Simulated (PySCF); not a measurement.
Job file and geometry (Å, from GFN2-xTB) of an NMR shielding run on `CNCC[SiH2][Se]C`, C₄H₁₃NSeSi, GIAO PBE0/pcSseg-1 NMR shielding, non-relativistic, gas phase in PySCF; density fitting, a coarse starting grid and PySCF grid level 2 are the driver's defaults:

```
$ OMP_NUM_THREADS=1 python probes_run.py task.json out

{"job": {"kind": "nmr", "xc": "PBE0", "basis": "pcSseg-1"}, "charge": 0, "multiplicity": 1}
C     -2.420354     1.083721    -0.020751
N     -1.734537     0.114279    -0.852116
C     -1.663167    -1.213397    -0.258612
C     -0.462544    -1.219864     0.669185
Si     0.786818    -0.085149    -0.195937
Se     2.814948    -0.581383     0.769392
C      3.853345     0.664076    -0.317810
H     -2.403579     2.052912    -0.516259
H     -1.895130     1.171218     0.928047
H     -3.464398     0.808954     0.185252
H     -2.189150     0.076102    -1.759164
H     -2.594812    -1.493610     0.256917
H     -1.493553    -1.930129    -1.064191
H     -0.083260    -2.228308     0.823034
H     -0.723699    -0.825682     1.649716
H      0.599453     1.348934     0.028076
H      0.942750    -0.382773    -1.620965
H      3.763094     0.380730    -1.362442
H      4.889674     0.600245     0.000785
H      3.472957     1.669803    -0.164586
```

**Question.** What does the program print?

**Answer.** 
```
coarse grid: 71720 points
cycle   1  E = -2905.0553949878  dE = -5.348e-01  |g| = 7.392e-01  |ddm| = 3.975e+00
cycle   2  E = -2905.0584851172  dE = -3.090e-03  |g| = 5.109e-01  |ddm| = 7.779e-01
cycle   3  E = -2905.0975781018  dE = -3.909e-02  |g| = 1.543e-01  |ddm| = 4.955e-01
cycle   4  E = -2905.1031413226  dE = -5.563e-03  |g| = 2.998e-02  |ddm| = 1.670e-01
cycle   5  E = -2905.1033176432  dE = -1.763e-04  |g| = 1.030e-02  |ddm| = 3.844e-02
cycle   6  E = -2905.1033405421  dE = -2.290e-05  |g| = 1.296e-03  |ddm| = 9.045e-03
cycle   7  E = -2905.1033408606  dE = -3.185e-07  |g| = 5.300e-04  |ddm| = 1.763e-03
final grid: 150664 points
cycle   8  E = -2905.1034220899  dE = -4.286e-08  |g| = 6.762e-04  |ddm| = 2.119e-03
cycle   9  E = -2905.1034220297  dE =  6.022e-08  |g| = 8.570e-04  |ddm| = 1.470e-03
cycle  10  E = -2905.1034222015  dE = -1.718e-07  |g| = 5.377e-05  |ddm| = 8.037e-04
cycle  11  E = -2905.1034222021  dE = -6.012e-10  |g| = 9.994e-06  |ddm| = 5.262e-05
converged SCF energy = -2905.1034222021

GIAO shielding tensors (ppm)
atom      isotropic    diamagn.    paramagn.     s11        s22        s33       span
  0 C      150.448     245.213     -94.765    120.140    147.838    183.366     63.226
  1 N      210.309     320.918    -110.609    178.466    199.795    252.666     74.200
  2 C      138.947     247.173    -108.226    115.143    136.625    165.072     49.929
  3 C      170.100     254.584     -84.483    134.817    173.817    201.666     66.849
  4 Si     388.034     878.551    -490.517    363.759    375.374    424.969     61.209
  5 Se    2070.705    3003.203    -932.498   1814.777   1899.278   2498.059    683.282
  6 C      177.383     247.907     -70.524    167.017    172.577    192.555     25.538
  7 H       29.153      29.094       0.058     24.649     26.722     36.086     11.437
  8 H       29.175      30.862      -1.687     24.618     29.444     33.463      8.845
  9 H       29.426      27.644       1.782     24.739     26.810     36.727     11.988
 10 H       30.623      32.548      -1.925     21.724     29.117     41.027     19.302
 11 H       29.015      29.751      -0.736     24.112     27.756     35.176     11.064
 12 H       28.777      30.921      -2.144     24.108     27.758     34.465     10.357
 13 H       30.411      31.731      -1.320     24.784     30.257     36.192     11.407
 14 H       29.866      32.511      -2.645     25.804     29.647     34.147      8.343
 15 H       26.812      30.961      -4.150     21.397     27.481     31.557     10.160
 16 H       26.793      30.791      -3.998     21.522     27.381     31.477      9.955
 17 H       29.853      29.397       0.456     23.429     27.468     38.660     15.231
 18 H       29.923      27.501       2.422     23.233     26.750     39.786     16.553
 19 H       29.881      29.786       0.094     23.445     27.604     38.593     15.148
```

Relativistic effects, spin–orbit coupling among them, are left out; they matter for Se and for the light atoms bonded to it.

Size and cost of the density-fitted run: 215 basis functions, 81 s wall time on 1 thread of an Arm Neoverse N1, shared host; peak memory 1.1 GiB.
